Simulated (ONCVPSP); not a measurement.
Transferability test, ONCV potential for polonium

```
Element                 : Po
Generator               : ONCVPSP 4.0.1
Type                    : optimised norm-conserving Vanderbilt (ONCV)
Functional              : LDA (Perdew-Wang 92)
Relativity              : scalar-relativistic
Frozen core             : [Kr] 4d10 4f14 5s2
Valence charge          : 22
Reference configuration : 5p6 5d10 6s1.5 6p4.5
Partial waves           : 6s: rc 1.50 bohr, ncon 3, nbas 7, qcut 3.6 1/bohr, 2 projectors, debl 0.7 Ha; 5p+6p: rc 1.20 bohr, ncon 4, nbas 8, qcut 10.7 1/bohr, 2 projectors; 5d: rc 1.50 bohr, ncon 5, nbas 10, qcut 9.2 1/bohr, 1 projector
Local potential         : polynomial inside 0.95 bohr (lpopt 4, dvloc0 -1 Ha)
Core correction         : polynomial model core, fcfact 0.4
```

Energies are relative to the spin-unpolarised reference configuration 5p6 5d10 6s1.5 6p4.5; without spin polarisation the order of configurations can differ from experiment.

(1) Give the all-electron excitation energy and the error of the potential for: 5p6 5d10 6s2 6p4; 5p6 5d10 6s2 6p3; 5p6 5d10 6s2 6p2; 5p5 5d10 6s2 6p4.

Levels in the configuration 5p6 5d10 6s2 6p2:

```
level  all-electron (eV)  pseudo (eV)
   5p           -124.700     -124.804
   5d            -51.635      -51.677
   6s            -34.353      -34.341
   6p            -21.479      -21.483
```

Note: ghosts flagged at negative energy: s at -152.4 eV; GHOST(+) flagged for s at 226.2 eV. A true bound ghost makes a file unfit for plane-wave use.

## Answers

(1)

```csv
valence configuration,charge,ΔE all-electron (eV),error AE − PS (meV)
5p6 5d10 6s2 6p4,0,-5.738,+0.1
5p6 5d10 6s2 6p3,+1,3.689,-5.3
5p6 5d10 6s2 6p2,+2,20.968,-17
5p5 5d10 6s2 6p4,+1,108.152,-272
```

Run time: the ONCVPSP run behind this took 3.5 s (wall time) on one thread (processor not recorded).
